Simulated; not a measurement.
Reaction (formal exchange of groups at the Se–Al bond): `[CH3][AlH][Se]C` + `O[SiH2]F` → `C[Se][SiH](O)F` + `[CH3][AlH2]`

Gas-phase electronic energies from the program, PBE0-D4/def2-TZVP geometries. CCSD(T)/CBS adds triple-zeta CCSD(T) − MP2 to the extrapolated MP2 energy (def2 sets, frozen cores). This one scheme is used for every species. DFT in def2-TZVPP. For Se outer-core shells are correlated without core-valence functions, which leaves a few kJ/mol of doubt a bond. Scalar relativity is left out up to krypton. Each species was taken in one conformer, which may not be the lowest.

```
       level  ΔE (kJ/mol)
      PBE-D4         53.7
   r2SCAN-D4         57.3
     PBE0-D4         55.8
HF/CBS(def2)         64.6
```

Problem. What does CCSD(T)/CBS give? (An estimate is asked.)

Solution. The calculation gave: +60.2 kJ/mol. The listed levels differ from it by -6.5, -2.9, -4.4, 4.4 kJ/mol.

Largest T1 diagnostic among the species: 0.011.

The D4 term adds −3.7 kJ/mol with B3LYP and −1.7 kJ/mol with PBE0; it sums over pairs of atoms, weighted by their polarisabilities, and B3LYP, whose exchange is more repulsive, gets the larger term.

B3LYP here is the variant with VWN-RPA as its local correlation; programs differ in this.

CCSD(T)/CBS has its own doubt, a few kJ/mol and more with outer-core shells, so smaller differences from it don't rank the levels.

Wall-clock times of runs on species here (6 to 11 atoms): PBE-D4/def2-TZVPP single point (4 runs), 1.3 to 3.7 s each; r2SCAN-D4/def2-TZVPP single point (4 runs), 2.3 to 6.5 s each; PBE0-D4/def2-TZVP relaxation (4 runs), 4.3 s to 1.9 min each; CCSD(T)/def2-TZVPP single point (4 runs), 6 s to 3.9 min each. They ran on 2 to 4 threads of Arm Neoverse V1 or Arm Neoverse V2 (where recorded). Some hosts were shared, and the program was a development build.
